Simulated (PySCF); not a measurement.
CH10SSi3, SMILES [SiH2]([SiH2][SiH3])SC, GFN2-xTB optimised geometry.

```
15

C      2.49    -1.38     0.00
S      0.68    -1.38     0.00
Si     0.30     0.75     0.00
Si    -1.99     1.00    -0.13
Si    -3.11    -0.42    -1.59
H      2.85    -0.87    -0.89
H      2.81    -2.41     0.00
H      2.86    -0.88     0.89
H      1.08     1.25    -1.14
H      1.02     1.25     1.18
H     -2.54     0.91     1.23
H     -2.19     2.41    -0.49
H     -4.57    -0.23    -1.55
H     -2.86    -1.83    -1.28
H     -2.70    -0.19    -2.97
```

Density from PBE0/def2-TZVP run with PySCF at that geometry.

Minimum of the electron density along straight lines between bonded atoms, close to the bond critical point (lines longer than 1.1 times the sum of covalent radii, or with two minima, are not listed):

```tsv
bond	length / Å	ρ at the minimum / e bohr⁻³	∇²ρ there / e bohr⁻⁵	position (fraction from the first atom)
C1–S2	1.814	0.179	-0.29	0.47
S2–Si3	2.158	0.096	0.10	0.64
Si3–Si4	2.309	0.096	-0.15	0.62
Si4–Si5	2.320	0.095	-0.17	0.54
C1–H6	1.086	0.283	-0.99	0.65
C1–H7	1.085	0.283	-0.99	0.65
C1–H8	1.086	0.283	-0.98	0.65
Si3–H9	1.468	0.123	0.19	0.49
Si3–H10	1.468	0.123	0.18	0.49
Si4–H11	1.471	0.120	0.19	0.49
Si4–H12	1.473	0.120	0.20	0.49
Si5–H13	1.466	0.122	0.19	0.49
Si5–H14	1.462	0.124	0.20	0.49
Si5–H15	1.466	0.122	0.19	0.49
```
